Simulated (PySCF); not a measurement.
## Partial charges of 1-chloro-2-fluorobenzene

Species: 1-chloro-2-fluorobenzene, C₆H₄ClF.
Bonds: F1–C2, C2–C3 (aromatic), C3–C4 (aromatic), C4–C5 (aromatic), C5–C6 (aromatic), C6–C7 (aromatic), C7–Cl8, C2–C7 (aromatic). Hydrogens: H9 on C3; H10 on C4; H11 on C5; H12 on C6.

Density: PBE0/pcSseg-1 (PySCF); schemes: Mulliken, IAO, Hirshfeld and ESP-fitted. Geometry: GFN2-xTB; no solvent, vibrations or thermal averaging.

Question: Tabulate the Mulliken, IAO, Hirshfeld and ESP-fitted charges.

Answer: In e:

| atom | environment | Mulliken | IAO | Hirshfeld | ESP-fitted |
| --- | --- | --- | --- | --- | --- |
| F1 | aryl fluorine | -0.266 | -0.258 | -0.078 | -0.227 |
| C2 | aromatic C–F carbon | +0.472 | +0.286 | +0.080 | +0.560 |
| C3 | aromatic CH carbon | -0.146 | -0.185 | -0.061 | -0.428 |
| C4 | aromatic CH carbon | -0.056 | -0.144 | -0.042 | -0.003 |
| C5 | aromatic CH carbon | -0.081 | -0.157 | -0.048 | -0.313 |
| C6 | aromatic CH carbon | +0.051 | -0.152 | -0.053 | +0.073 |
| C7 | aromatic C–Cl carbon | -0.351 | -0.054 | -0.003 | -0.287 |
| Cl8 | aryl chlorine | -0.044 | -0.008 | -0.026 | -0.023 |
| H9 | aromatic hydrogen | +0.116 | +0.175 | +0.061 | +0.211 |
| H10 | aromatic hydrogen | +0.100 | +0.163 | +0.058 | +0.139 |
| H11 | aromatic hydrogen | +0.101 | +0.162 | +0.056 | +0.176 |
| H12 | aromatic hydrogen | +0.102 | +0.172 | +0.056 | +0.120 |

Mean size of the charges over all atoms: ESP-fitted 0.213 e, IAO 0.160 e, Mulliken 0.157 e, Hirshfeld 0.052 e. Each set sums to the total charge, 0, to within 0.001 e. The Mulliken scheme gives each basis function's population to the atom it is centred on and halves the overlap population of two atoms between them.

Lowest charge. The schemes don't all agree: Mulliken C7 (-0.351); IAO F1 (-0.258); Hirshfeld F1 (-0.078); ESP-fitted C3 (-0.428).

Highest charge. All schemes agree: Mulliken C2 (+0.472); IAO C2 (+0.286); Hirshfeld C2 (+0.080); ESP-fitted C2 (+0.560).

Question: How closely do the schemes follow one another over all atoms?

Answer: Correlation coefficient and root-mean-square difference: IAO with Hirshfeld 0.99, 0.120 e; Mulliken with ESP-fitted 0.91, 0.118 e; IAO with ESP-fitted 0.83, 0.155 e; Hirshfeld with ESP-fitted 0.79, 0.224 e; Mulliken with IAO 0.78, 0.128 e; Mulliken with Hirshfeld 0.72, 0.168 e.

Question: Sum the charges by element, for elements with more than one atom.

Answer: 
```csv
element,atoms,Mulliken,IAO,Hirshfeld,ESP-fitted
C,6,-0.110,-0.406,-0.127,-0.396
H,4,+0.419,+0.672,+0.231,+0.646
```

These values come from a run that also computed NMR shieldings. Time: 16 s of wall time. Hardware: an Arm Neoverse V2 with one thread, no GPU, shared host.
